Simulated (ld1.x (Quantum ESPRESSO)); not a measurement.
## Pseudopotential generation for I: TM, LDA (PZ), fully relativistic.

- Element: I
- Generator: ld1.x (Quantum ESPRESSO) 7.5
- Type: norm-conserving Troullier–Martins (Kleinman–Bylander form)
- Functional: LDA (PZ)
- Relativity: fully relativistic
- Frozen core: [Kr] 4d10
- Valence charge: 7
- Reference configuration: 5s2 5p4 (charge +1)
- Partial waves: 5s (bound): rc 1.60 bohr; 5p (bound): rc 1.80 bohr; 5d channel at 0.2 Ry: rc 1.60 bohr
- Local potential: the d channel
- Core correction: none

Open shells are filled in proportion to 2j + 1 (rel_dist='average').

All-electron outer shells of the reference configuration (LDA (PZ), scalar-relativistic, ld1.x):

```json
{"shell": "4d", "level (eV)": "-59.88", "outermost node (bohr)": "0.35", "outermost maximum (bohr)": "0.78"}
{"shell": "5s", "level (eV)": "-26.52", "outermost node (bohr)": "0.88", "outermost maximum (bohr)": "1.68"}
{"shell": "5p", "level (eV)": "-15.54", "outermost node (bohr)": "0.96", "outermost maximum (bohr)": "1.97"}
```

(1) Estimate the cutoffs (Ry, on a coarse ladder) from which the occupation-weighted sum of valence levels, in a spherical-Bessel basis at the reference potential, stays within 10 and 1 mRy of its value at 400 Ry.

(2) What does a ghost test show?

## Answers

(1) 35 Ry and 70 Ry.

(2) Ghost states, extra bound levels that the all-electron valence spectrum of the same l lacks: s at -704.3 eV, p3/2 at -350.8 eV, p1/2 at -336.0 eV. A true bound ghost makes a file unfit for plane-wave use. The logarithmic derivative shows an extra or strongly shifted pseudo pole above the reference energy (d3/2 near 0.94 Ry, d5/2 near 0.94 Ry).

Its largest configuration-test error is +55 meV (5s2 5p2). 1 of 7 tests not solved or not reliable. Not counted: 5s2 5p1 (solver errors, printed error -51.4 eV).

Time and hardware: the run behind this took 1.7 s (wall time) on one thread (processor not recorded).
